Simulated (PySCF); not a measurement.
Two species compared at the same levels of theory.

First species: chloroketene, C2HClO.
Structure used (GFN2-xTB), in Å, numbered top down from 1:
```
atom  x, y, z in Å
O1     1.9798   -0.3265   -0.0036
C2     0.8483   -0.0711   -0.0033
C3    -0.4144    0.2218   -0.0013
Cl4   -1.6129   -1.0480   -0.0110
H5    -0.7922    1.2266    0.0021
```

Second species: C4H6FNO.
Atom-mapped SMILES: `[CH2:1]=[C:2]([F:3])[CH2:4][NH:5][CH:6]=[O:7]` (hydrogens: H8, H9 on C1; H10, H11 on C4; H12 on N5; H13 on C6)

Structure used (GFN2-xTB), in Å, numbered top down from 1:
```xyz
13
C4H6FNO angstrom
C     -1.9704    0.8280   -0.3812
C     -1.2677   -0.2863   -0.3640
F     -1.6955   -1.3687   -1.0640
C      0.0360   -0.5433    0.3334
N      1.1334   -0.5980   -0.6140
C      2.0504    0.3849   -0.6897
O      2.1014    1.3425    0.0388
H     -1.6346    1.6920    0.1593
H     -2.8905    0.9022   -0.9329
H     -0.0221   -1.4923    0.8778
H      0.2564    0.2726    1.0237
H      1.1151   -1.3342   -1.3019
H      2.7839    0.2011   -1.4960
```

Levels: PBE0/def2-SVPD for dipole moment, HOMO energy, LUMO energy, HOMO–LUMO gap, static isotropic polarisability and electronic spatial extent ⟨r²⟩ about the centre of nuclear charge; TDDFT PBE0/def2-SVPD for lowest singlet excitation; TDA PBE0/def2-SVPD for lowest triplet excitation (Tamm–Dancoff); GFN2-xTB for rotational constant A and rotational constant C. Geometries: GFN2-xTB. Each species is one conformer at its optimised geometry, gas phase, non-relativistic unless stated; the electronic structure was computed with PySCF and density fitting.

The conformers computed, where there is a choice (atom-mapped SMILES and torsion angles):
- `[CH2:1]=[C:2]([F:3])[CH2:4][NH:5][CH:6]=[O:7]`: C1–C2–C4–N5 -106°, C2–C4–N5–C6 108°, C4–N5–C6–O7 4°

Values for the first species:

* Dipole moment: 1.32 D
* HOMO energy: -7.17 eV
* LUMO energy: -2.33 eV
* HOMO–LUMO gap: 4.84 eV
* Lowest singlet excitation: 2.85 eV
* Lowest triplet excitation (Tamm–Dancoff): 2.38 eV
* Static isotropic polarisability: 40.7 au
* Electronic spatial extent ⟨r²⟩ about the centre of nuclear charge: 394 bohr²
* Rotational constant A: 36.734 GHz
* Rotational constant C: 2.777 GHz

(1) Estimate the same properties for the second species, and the change in each.

Answers

(1) 
```tsv
property	first	second	second less first
dipole moment	1.32 D	2.29 D	+0.97 D
HOMO energy	-7.17 eV	-7.71 eV	-0.54 eV
LUMO energy	-2.33 eV	-0.16 eV	+2.17 eV
HOMO–LUMO gap	4.84 eV	7.55 eV	+2.71 eV
lowest singlet excitation	2.85 eV	5.79 eV	+2.94 eV
lowest triplet excitation (Tamm–Dancoff)	2.38 eV	4.43 eV	+2.05 eV
static isotropic polarisability	40.7 au	61.2 au	+20.5 au
electronic spatial extent ⟨r²⟩ about the centre of nuclear charge	394 bohr²	855 bohr²	+461 bohr²
rotational constant A	36.734 GHz	5.464 GHz	-31.270 GHz
rotational constant C	2.777 GHz	1.338 GHz	-1.439 GHz
```

On the first: The dipole equals about 4.4 × 10⁻³⁰ C·m (1 D = 3.33564 × 10⁻³⁰ C·m). A dipole of 1.32 D is allowed in Cs, and pure rotational transitions are dipole-allowed.

On the second: The vertical singlet–triplet gap S1 − T1 is 1.36 eV (TDDFT singlet less Tamm–Dancoff triplet; S1: HOMO→LUMO+1, weight 0.37, beside HOMO→LUMO, weight 0.21; T1: HOMO→LUMO, weight 0.42, beside HOMO−2→LUMO, weight 0.31). No computed singlet falls in the visible range (750 to 380 nm, 1.65 to 3.26 eV); S1 lies 2.53 eV above its blue end.

Of two timed runs behind this (TDDFT PBE0/def2-SVPD; inputs of 5 to 13 atoms), the shorter took 2.3 s of wall time and the longer 22 s, on one thread of Arm Neoverse V2 (where recorded). Some hosts were shared with other jobs, which can slow a run.
